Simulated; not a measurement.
Q: The mean radii <r> (bohr) of the occupied orbitals of an atom or ion are listed with their occupations. All-electron calculation, scalar-relativistic Kohn-Sham, PBEsol, spin-polarised, spherical densities, finite nucleus; Fermi nuclear charge, rms radius of each element as measured or else 0.836 A^(1/3) + 0.57 fm. Program: a radial shooting solver on a logarithmic mesh with Libxc functionals.

| orbital | occ. | <r> |
|---|---|---|
| 1s up | 1 | 0.009135 |
| 1s down | 1 | 0.009135 |
| 2s up | 1 | 0.03843 |
| 2s down | 1 | 0.03843 |
| 2p up | 3 | 0.03966 |
| 2p down | 3 | 0.03966 |
| 3s up | 1 | 0.1009 |
| 3s down | 1 | 0.1009 |
| 3p up | 3 | 0.1118 |
| 3p down | 3 | 0.1118 |
| 3d up | 5 | 0.1037 |
| 3d down | 5 | 0.1037 |
| 4s up | 1 | 0.2151 |
| 4s down | 1 | 0.2151 |
| 4p up | 3 | 0.2447 |
| 4p down | 3 | 0.2447 |
| 4d up | 5 | 0.2531 |
| 4d down | 5 | 0.2531 |
| 4f up | 7 | 0.2393 |
| 4f down | 7 | 0.2393 |
| 5s up | 1 | 0.4216 |
| 5s down | 1 | 0.4216 |
| 5p up | 3 | 0.4928 |
| 5p down | 3 | 0.4928 |
| 5d up | 5 | 0.5530 |
| 5d down | 5 | 0.5530 |
| 6s up | 1 | 0.8410 |
| 6s down | 1 | 0.8411 |
| 5f up | 7 | 0.6401 |
| 5f down | 7 | 0.6400 |
| 6p up | 3 | 1.050 |
| 6p down | 3 | 1.050 |
| 6d up | 5 | 1.410 |
| 6d down | 5 | 1.401 |
| 7s up | 1 | 1.965 |
| 7s down | 1 | 1.946 |
| 7p up | 3 | 3.012 |
| 7p down | 1 | 3.059 |

Name the element and its charge. Open shells, if any, are filled with parallel spins first.

A: Z = 116, livermorium, charge 0: Lv in [Rn] 5f14 6d10 7s2 7p4. The 1s radius gives Z: for a bare nucleus <r> = (2 gamma + 1)/(2Z) with gamma = sqrt(1 - (Z/c)^2), 0.0089 bohr for Z = 116, and screening makes it slightly larger (0.009135 here). The occupations add up to 116, and the charge is Z minus that.

Timing: the calculation behind this took 0.37 s on one thread (processor not recorded).
